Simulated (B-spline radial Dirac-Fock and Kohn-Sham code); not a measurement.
## 6s photoionisation of Hs⁶⁺ near threshold

System: hassium as Hs⁶⁺, [Rn] 5f14 6d2 (predicted ground configuration). The computed 6s threshold is 190.1 eV; without correlation, outer thresholds are uncertain by 1 to 2 eV. With an open shell the threshold is an average over the terms of the final ion.

Model: a relativistic central-field model (Hartree-Slater potential of the initial state, Latter tail, multipole expansion of the photon field, Dirac-Fock thresholds). Program: a radial atomic solver. Interchannel coupling and autoionising resonances are not included, so magnitudes near threshold are approximate.

```
kinetic energy (eV)  σ (Mb)      β
                1.5  0.0942  -0.65
                1.9  0.0938  -0.66
                2.3  0.0933  -0.66
                2.9  0.0926  -0.66
                3.7  0.0918  -0.66
                4.6  0.0908  -0.66
                5.7  0.0896  -0.67
                7.2  0.0880  -0.67
                9.0  0.0861  -0.68
               11.2  0.0836  -0.69
               14.0  0.0806  -0.69
               17.5  0.0774  -0.69
               21.9  0.0742  -0.70
               27.4  0.0705  -0.70
               34.2  0.0657  -0.71
               42.8  0.0608  -0.71
               53.5  0.0554  -0.71
               66.9  0.0497  -0.70
               83.7  0.0439  -0.67
              104.7  0.0383  -0.62
              130.9  0.0329  -0.55
              163.6  0.0279  -0.47
              204.6  0.0233  -0.36
              255.8  0.0191  -0.25
              319.9  0.0156  -0.13
              400.0  0.0126   0.02
```

The cross section shows no minimum in this range. It is largest at the lowest energy, 0.0942 Mb. β ranges from -0.71 (at 42.8 eV) to 0.02.
